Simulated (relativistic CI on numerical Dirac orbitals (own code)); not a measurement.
Radial parameters of No³¹⁺

Calculated at this level of theory: Dirac-Coulomb-Breit CI, orbitals from a KLI potential per configuration, model QED (radiative potential, 1s self-energy scaled to tabulated hydrogen-like ionisation energies), unscaled Slater integrals (own radial code, finite nucleus).

Slater integrals F^k, G^k are unscaled and averaged over j, outside the closed core [Kr] 4d10 4f14; ζ comes from projecting the Hamiltonian with its Breit term on Σ l·s of the shell.

- 5s2 5p6 5d3: F^2(5d,5d) = 167400, F^4(5d,5d) = 116030, ζ(5d) = 71254 cm⁻¹; <r>(5d) = 0.621, <r^2>(5d) = 0.4334 (bohr units).
- 5s2 5p6 5d2 5f: F^2(5d,5d) = 167380, F^4(5d,5d) = 116010, ζ(5d) = 71443, F^2(5d,5f) = 158810, F^4(5d,5f) = 108870, G^1(5d,5f) = 196320, G^3(5d,5f) = 126620, G^5(5d,5f) = 92876, ζ(5f) = 12199 cm⁻¹; <r>(5d) = 0.6209, <r^2>(5d) = 0.4334, <r>(5f) = 0.6642, <r^2>(5f) = 0.5 (bohr units).
- 5s2 5p5 5d4: ζ(5p) = 700650, F^2(5d,5d) = 167470, F^4(5d,5d) = 116080, F^2(5p,5d) = 172720, G^1(5p,5d) = 213410, G^3(5p,5d) = 136620, ζ(5d) = 71512 cm⁻¹; <r>(5p) = 0.5698, <r^2>(5p) = 0.3639, <r>(5d) = 0.6206, <r^2>(5d) = 0.4329 (bohr units).

(1) Give the Racah parameters of the d shell in 5s2 5p6 5d3.

Averages of the first 10 configurations, taken without configuration mixing, which lowers the lowest level and can move excited configurations by several eV; other configurations of the list can lie among them:

```csv
Configuration,Parity,States,Average energy above the lowest level (eV)
5s2 5p6 5d3,even,120,41.9
5s2 5p6 5d2 5f,odd,630,223.0
5s2 5p5 5d4,odd,1260,236.4
5s2 5p6 5d2 5g,even,810,385.9
5s2 5p6 5d2 6s,even,90,250.1
5s 5p6 5d4,even,420,419.0
5s2 5p6 5d2 6p,odd,270,328.3
5s2 5p6 5d 5f 6s,odd,280,432.4
5s 5p6 5d3 5f,odd,3360,599.0
5s2 5p6 5d 6s 6p,odd,120,538.1
```

Results:

(1) B = F²/49 − 5F⁴/441 = 2101 cm⁻¹ and C = 35F⁴/441 = 9209 cm⁻¹.

Cost: the run behind this needed 2.7 s (wall time) on one thread of Arm Neoverse V2. The host was shared with other jobs.
